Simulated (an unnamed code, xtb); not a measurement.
One start relaxed at several levels (xtb for GFN2-xTB, else the unnamed code in def2-TZVP; the unnamed code runs restricted): C4H12Si, drawn as C[SiH2]C(C)C.

```xyz
17

C      0.3806     1.1129    -1.7842
C      0.1797     0.5285     1.6724
C      0.5550    -1.6222     0.4108
C     -0.4388    -0.5029     0.7268
Si    -1.0367     0.3222    -0.8576
H      0.8583     1.8851    -1.1475
H     -0.0062     1.5879    -2.7090
H      1.1279     0.3394    -2.0542
H      1.0845     0.9879     1.2200
H      0.4689     0.0418     2.6282
H     -0.5558     1.3288     1.9020
H      0.0893    -2.3692    -0.2671
H      1.4689    -1.2155    -0.0725
H      0.8500    -2.1431     1.3466
H     -1.3269    -0.9493     1.2238
H     -2.0274     1.3548    -0.5204
H     -1.6712    -0.6870    -1.7181
```
Charge 0, spin multiplicity 1.

Bonds are judged by distance (1.2 times the sum of covalent radii, 1.32 for bridging hydrogen, 1.5 where pieces are held stiffly; atoms across a flat four-ring of two O, N, S or halogen bridges, and doubly bridged s-block atoms, are not joined).

```tsv
level	first stationary point	lowering from it (kcal/mol)	final structure	point group	C–C bonds (Å)	C–Si bonds (Å)	C–H bonds (Å)	lowest mode (cm⁻¹)	rough cost (core-s, shared machine)
GFN2-xTB	minimum	0.0	same bonds	Cs	1.527	1.899 to 1.914	1.086 to 1.096	46	-
PBE	minimum	0.0	same bonds	Cs	1.536	1.886 to 1.902	1.100 to 1.106	60	500
PBE0	minimum	0.0	same bonds	Cs	1.527	___	___	61	900
```

Question: Estimate the withheld PBE0 entries.

Answer: 
- PBE0, C–Si bonds (Å): 1.875 to 1.889
- PBE0, C–H bonds (Å): 1.093 to 1.098

GFN2-xTB: Another start of this set ends 0.59 kcal/mol lower at this level (CCC[SiH2]C; Cs).
PBE: Another start of this set ends 24.0 kcal/mol lower at this level (C[Si](C)(C)C; Td).
PBE0: Another start of this set ends 24.1 kcal/mol lower at this level (C[Si](C)(C)C; Td).
